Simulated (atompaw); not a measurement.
**Scattering properties, PAW (atompaw) potential for Pa**

atompaw 4.2.0.5 input, output lines left out:

```
Pa 91
GGA-PBESOL scalarrelativistic loggrid 2001 logderivrange -4 5 226
7 7 6 5 0 0
7 0 1.5
7 1 0.5
6 2 1
5 3 2
0 0 0
c
c
c
c
c
c
v
c
c
c
c
v
v
c
c
c
v
c
v
3
3.00 2.70 2.40 2.45
y
0.15
n
n
y
0.25
n
y
0.15
n
custom polynom vanderbiltortho sinc
bessel
3.00
3.00
2.50
3.00
3.00
3.00
1.85
1.85
```

The phase is arctan(r·u′/u) with u = r·R(r), unwrapped; energies in Ry, scanned from -4 to 5 Ry. A pole is an energy at which the radial function vanishes at the test radius. The pseudo phase is shifted by a multiple of π to meet the all-electron one at the reference energy, and phase errors are pseudo minus all-electron; the curves can meet again beyond the range given. Levels narrower than the energy grid can be missing from the lists of poles.

| channel | radius (bohr) | reference energy (Ry) | poles, all-electron | poles, pseudo | unbroken range about the reference energy with phases within 0.05 rad | phase error 1 Ry above the reference energy (rad) |
| --- | --- | --- | --- | --- | --- | --- |
| s | 3.01 | -0.34 | -3.34, 2.59 | -3.45, 2.56 | -3.3 to 4.4 | -0.000 |
| p | 3.01 | -0.11 | -1.43, 4.38 | -1.43, 4.46 | the whole range | +0.002 |
| d | 3.01 | -0.21 | 0.89 | 0.89 | below 3.2 | +0.000 |
| f | 3.01 | -0.22 | -0.08, 3.98 | -0.08, 4.11 | the whole range | +0.000 |

Note: ghost state, extra bound levels that the all-electron valence spectrum of the same l lacks: s at -47.9 eV. A true bound ghost makes a file unfit for plane-wave use.

Phases in the f channel:

```json
{"E (Ry)": "-4.00", "all-electron": "1.411", "pseudo": "1.411"}
{"E (Ry)": "-3.76", "all-electron": "1.407", "pseudo": "1.407"}
{"E (Ry)": "-3.52", "all-electron": "1.401", "pseudo": "1.401"}
{"E (Ry)": "-3.28", "all-electron": "1.396", "pseudo": "1.396"}
{"E (Ry)": "-3.04", "all-electron": "1.390", "pseudo": "1.390"}
{"E (Ry)": "-2.80", "all-electron": "1.383", "pseudo": "1.383"}
{"E (Ry)": "-2.56", "all-electron": "1.375", "pseudo": "1.375"}
{"E (Ry)": "-2.32", "all-electron": "1.365", "pseudo": "1.365"}
{"E (Ry)": "-2.08", "all-electron": "1.355", "pseudo": "1.355"}
{"E (Ry)": "-1.84", "all-electron": "1.342", "pseudo": "1.342"}
{"E (Ry)": "-1.60", "all-electron": "1.326", "pseudo": "1.326"}
{"E (Ry)": "-1.36", "all-electron": "1.306", "pseudo": "1.306"}
{"E (Ry)": "-1.12", "all-electron": "1.278", "pseudo": "1.278"}
{"E (Ry)": "-0.88", "all-electron": "1.234", "pseudo": "1.234"}
{"E (Ry)": "-0.64", "all-electron": "1.145", "pseudo": "1.145"}
{"E (Ry)": "-0.40", "all-electron": "0.764", "pseudo": "0.764"}
{"E (Ry)": "-0.16", "all-electron": "-1.405", "pseudo": "-1.405"}
{"E (Ry)": "0.08", "all-electron": "-1.708", "pseudo": "-1.708"}
{"E (Ry)": "0.32", "all-electron": "-1.809", "pseudo": "-1.809"}
{"E (Ry)": "0.56", "all-electron": "-1.887", "pseudo": "-1.887"}
{"E (Ry)": "0.80", "all-electron": "-1.973", "pseudo": "-1.972"}
{"E (Ry)": "1.04", "all-electron": "-2.093", "pseudo": "-2.092"}
{"E (Ry)": "1.28", "all-electron": "-2.292", "pseudo": "-2.289"}
{"E (Ry)": "1.52", "all-electron": "-2.670", "pseudo": "-2.661"}
{"E (Ry)": "1.76", "all-electron": "-3.317", "pseudo": "-3.299"}
{"E (Ry)": "2.00", "all-electron": "-3.907", "pseudo": "-3.890"}
{"E (Ry)": "2.24", "all-electron": "-4.225", "pseudo": "-4.212"}
{"E (Ry)": "2.48", "all-electron": "-4.394", "pseudo": "-4.383"}
{"E (Ry)": "2.72", "all-electron": "-4.495", "pseudo": "-4.485"}
{"E (Ry)": "2.96", "all-electron": "-4.562", "pseudo": "-4.553"}
{"E (Ry)": "3.20", "all-electron": "-4.611", "pseudo": "-4.601"}
{"E (Ry)": "3.44", "all-electron": "-4.648", "pseudo": "-4.639"}
{"E (Ry)": "3.68", "all-electron": "-4.679", "pseudo": "-4.669"}
{"E (Ry)": "3.92", "all-electron": "-4.706", "pseudo": "-4.694"}
{"E (Ry)": "4.16", "all-electron": "-4.730", "pseudo": "-4.717"}
{"E (Ry)": "4.40", "all-electron": "-4.753", "pseudo": "-4.737"}
{"E (Ry)": "4.64", "all-electron": "-4.775", "pseudo": "-4.756"}
{"E (Ry)": "4.88", "all-electron": "-4.799", "pseudo": "-4.775"}
```

Run time: the atompaw run behind this took 12 s (wall time) on one thread (processor not recorded).
